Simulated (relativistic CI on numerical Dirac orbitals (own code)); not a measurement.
Bh⁶⁵⁺: q coefficients and field-shift factors

Method of calculation: Dirac-Coulomb-Breit CI, KLI orbitals optimised for each configuration, derivatives by finite differences, unscaled Slater integrals, QED left out (own radial code, finite nucleus).

CI space (outside the closed core [Ar] 3d10): 4s2 4p6 4d6, 4s2 4p6 4d5 4f, 4s2 4p4 4d8, 4s 4p6 4d7, 4p6 4d8, 4s2 4p6 4d5 5s, 4s2 4p6 4d4 5s2, 4s 4p6 4d6 5s. Levels of other configurations are missing.

With x = (α/α₀)² − 1 an excitation energy changes as ω = ω₀ + qx; K = 2q/ω₀ is the relative enhancement. Terms are leading LS components, so labels can repeat. The field-shift factor is F = δν/δ⟨r²⟩ for the transition from the lowest level.

Lowest level 4s2 4p6 4d6 3F_4.

```csv
Level,ω₀ (cm⁻¹),q (cm⁻¹),F (GHz/fm²)
4s2 4p6 4d6 3P_2,41424,5665,-5.17
4s2 4p6 4d6 3P_0,148700,17270,6.14
4s2 4p6 4d6 5D_3,952064,1.044e+06,206
4s2 4p6 4d6 5D_4,955501,1.037e+06,208
4s2 4p6 4d6 5D_1,977000,1.046e+06,207
4s2 4p6 4d6 3G_5,1003278,1.034e+06,210
4s2 4p6 4d6 3H_6,1007036,1.03e+06,212
4s2 4p6 4d6 3F_2,1036861,1.042e+06,202
4s2 4p6 4d6 3D_3,1048232,1.04e+06,208
4s2 4p6 4d6 3P_0,1089222,1.04e+06,207
4s2 4p6 4d6 3P_1,1124030,1.049e+06,209
4s2 4p6 4d6 1G_4,1127329,1.043e+06,214
4s2 4p6 4d6 3F_3,1132332,1.042e+06,211
4s2 4p6 4d6 1D_2,1133656,1.051e+06,211
4s2 4p6 4d6 5D_2,1931146,2.086e+06,410
4s2 4p6 4d6 5D_0,1942509,2.083e+06,417
4s2 4p6 4d6 3H_4,1965411,2.078e+06,415
4s2 4p6 4d6 5D_3,1977463,2.079e+06,413
4s2 4p6 4d6 3H_5,1993349,2.076e+06,418
4s2 4p6 4d6 1I_6,2014635,2.07e+06,422
4s2 4p6 4d6 3F_3,2028357,2.082e+06,416
4s2 4p6 4d6 3D_1,2028714,2.08e+06,411
4s2 4p6 4d6 1G_4,2048284,2.075e+06,418
```

At this charge energies of transitions that change n are usually good to better than 1 %, and those within a shell (Δn = 0) to a few per cent.

Which transition from the lowest level has the largest |K|?

4s2 4p6 4d6 5D_3 at 952064 cm⁻¹, K = 2.19.
